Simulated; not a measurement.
Input:

Input:
```yaml
crystal:
  periodic: [false, false, false]
  atoms:
    - {symbol: W, position_ang: [-0.03715064, -0.06264875, -0.05076044]}
    - {symbol: O, position_ang: [1.65437362, -0.15395893, -0.54203499]}
    - {symbol: O, position_ang: [-0.40034534, -0.64888629, 1.57261805]}
    - {symbol: O, position_ang: [-0.91038481, 1.38234614, -0.56104901]}
basis:
  gaussian:
    orbitals: def2-TZVPD
hamiltonian:
  xc: {name: B3LYP}
total_charge: -1
magnetization: {spin_polarized: true, initial_magnetization: 1}
output: {forces: true}
```

**Question.** What final total energy does it print?

**Answer.** -293.09915 Eh (B3LYP/def2-TZVPD). The basis has 163 functions.

The spin state was set by rule; other spins were not relaxed.
